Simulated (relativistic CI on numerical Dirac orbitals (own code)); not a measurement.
**Level scheme of Es⁴⁺**

Method of calculation: Dirac-Coulomb-Breit CI, orbitals from a KLI potential per configuration, model QED (radiative potential, 1s self-energy scaled to tabulated hydrogen-like ionisation energies), valence Slater integrals scaled by 0.85, P86 correlation energy added to each configuration (own radial code, finite nucleus).

Configurations in the expansion (outside the closed core [Xe] 4f14 5d10): 5f⁹6s²6p⁶, 5f⁸6s²6p⁶6d, 5f⁸6s²6p⁶7s, 5f¹¹6s²6p⁴, 5f¹⁰6s²6p⁵, 5f⁸6s²6p⁶7p, 5f⁸6s²6p⁶8s, 5f⁸6s²6p⁶8p, 5f⁸6s²6p⁶9s, 5f¹¹6p⁶, 5f¹⁰6s6p⁶. Levels of other configurations are missing.

```csv
No.,Configuration,Term,J,E (cm⁻¹),%,Landé g,Lifetime (s)
41,5f⁹6s²6p⁶,⁴K°,13/2,36808.5,30,1.067,2.33e-02
42,5f⁹6s²6p⁶,⁴L°,17/2,37073.2,51,1.071,3.71e-02
43,5f⁹6s²6p⁶,⁴G°,11/2,37098.8,30,1.115,9.52e-03
44,5f⁹6s²6p⁶,⁴G°,9/2,38702.1,26,1.042,1.04e-02
45,5f⁹6s²6p⁶,⁴L°,13/2,39529.2,44,0.948,1.59e-02
46,5f⁹6s²6p⁶,⁶P°,3/2,40436.8,36,1.314,1.32e-02
47,5f⁹6s²6p⁶,²K°,15/2,40668.6,33,1.088,1.64e-02
48,5f⁹6s²6p⁶,⁴H°,7/2,41087.7,36,0.883,2.11e-02
49,5f⁹6s²6p⁶,⁴I°,9/2,41348.5,33,1.011,1.39e-02
50,5f⁹6s²6p⁶,⁴I°,13/2,41389.7,51,1.072,4.26e-02
51,5f⁹6s²6p⁶,⁴G°,9/2,42317.1,59,1.133,6.76e-03
52,5f⁹6s²6p⁶,⁴K°,11/2,42511.2,44,0.902,2.21e-02
53,5f⁹6s²6p⁶,⁴G°,5/2,42575.8,45,0.876,1.42e-02
54,5f⁹6s²6p⁶,⁴F°,7/2,42592.7,50,1.071,1.26e-02
55,5f⁹6s²6p⁶,²N°,21/2,42680.4,42,1.036,1.82e-02
56,5f⁹6s²6p⁶,²M°,19/2,42689.9,48,1.040,1.82e-02
57,5f⁹6s²6p⁶,⁴L°,15/2,43385.8,48,1.011,3.04e-02
58,5f⁹6s²6p⁶,²I°,11/2,44322.2,23,1.038,2.30e-02
59,5f⁹6s²6p⁶,²H°,9/2,44781.0,27,1.011,3.02e-02
60,5f⁹6s²6p⁶,⁴D°,7/2,45165.6,46,1.246,8.15e-03
61,5f⁹6s²6p⁶,⁴F°,5/2,45520.4,48,1.121,8.52e-03
62,5f⁹6s²6p⁶,⁴M°,15/2,46492.2,30,1.007,9.30e-03
63,5f⁹6s²6p⁶,⁴D°,1/2,46852.7,35,0.832,6.50e-03
64,5f⁹6s²6p⁶,⁴G°,11/2,46917.0,41,1.120,8.62e-03
65,5f⁹6s²6p⁶,²L°,17/2,46935.3,52,1.031,3.21e-02
66,5f⁹6s²6p⁶,⁴G°,9/2,47147.9,56,1.122,6.69e-03
67,5f⁹6s²6p⁶,⁴P°,5/2,47291.0,25,1.128,1.51e-02
68,5f⁹6s²6p⁶,⁴D°,3/2,47844.8,26,1.180,7.81e-03
69,5f⁹6s²6p⁶,⁴G°,7/2,48052.8,52,1.079,1.14e-02
70,5f⁹6s²6p⁶,⁴H°,11/2,48550.7,36,1.053,2.04e-02
71,5f⁹6s²6p⁶,⁴K°,15/2,48616.9,39,1.089,2.56e-02
72,5f⁹6s²6p⁶,²O°,23/2,49138.3,100,1.043,1.53e-01
73,5f⁹6s²6p⁶,⁴P°,3/2,49204.4,40,1.490,1.80e-02
74,5f⁹6s²6p⁶,⁴H°,13/2,49341.3,50,1.127,1.80e-02
75,5f⁹6s²6p⁶,⁴H°,9/2,49905.9,30,1.032,9.52e-03
76,5f⁹6s²6p⁶,²F°,5/2,49937.8,40,0.884,8.17e-03
77,5f⁹6s²6p⁶,²H°,11/2,49994.1,35,1.017,2.19e-02
78,5f⁹6s²6p⁶,⁴P°,5/2,50802.8,19,1.272,7.94e-03
79,5f⁹6s²6p⁶,²F°,7/2,51842.3,49,1.095,1.35e-02
80,5f⁹6s²6p⁶,²K°,13/2,52108.7,44,0.971,1.54e-02
81,5f⁹6s²6p⁶,⁴K°,17/2,52606.7,44,1.091,1.05e-02
82,5f⁹6s²6p⁶,²P°,3/2,52827.7,33,0.929,9.67e-03
83,5f⁹6s²6p⁶,²K°,13/2,53003.3,42,1.013,1.16e-02
84,5f⁹6s²6p⁶,⁴D°,5/2,53066.3,29,1.113,9.49e-03
85,5f⁹6s²6p⁶,⁴H°,9/2,53214.3,35,1.021,1.18e-02
```

Energies count from the lowest computed level; ° marks odd parity; lifetimes are radiative, by E1, M1, E2 decay to levels of this space only.

The mean weight of the leading LS term, summed over parents, in these 45 levels is 41 %, and that of the leading jj configuration (from the same eigenvectors) 58 %, so jj coupling describes them better and the LS labels are nominal.

At this charge configurations can still be misplaced by up to about 7 % of their energy. Levels and lines within the n = 5 or 6 shells can be off by up to 10 % or somewhat more, and those that change n by about 2 %, since core polarisation is missing.

LS names give the leading component of a level, which can be under half, so a name can repeat, a term be missing and a line seem to break the LS rules.

Cost: the run behind this took 9.3 s (wall time) on one thread (processor not recorded).
